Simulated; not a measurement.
def2 core potentials replace the inner electrons of Sn.

Species: dilithium stannole Li2[C4H4Sn] (charge 0, multiplicity 1).

Give a relaxed geometry from PBE-D3(BJ)/def2-SVP.

This is not unique; one that fits is the end point of this relaxation, one of several conformers.
Z-matrix (Å, degrees):
```
C
H 1 1.1059
C 1 1.4299 2 123.77
H 3 1.1042 1 117.74 2 0.01
C 1 1.4504 2 120.00 3 179.99
H 5 1.1059 1 120.00 2 0.00
C 5 1.4299 6 123.77 1 179.99
H 7 1.1042 5 117.74 6 -0.01
Li 5 2.0861 6 125.92 1 -85.56
Li 1 2.0862 2 125.92 5 -85.56
Sn 3 2.2387 4 125.81 1 -179.99
```
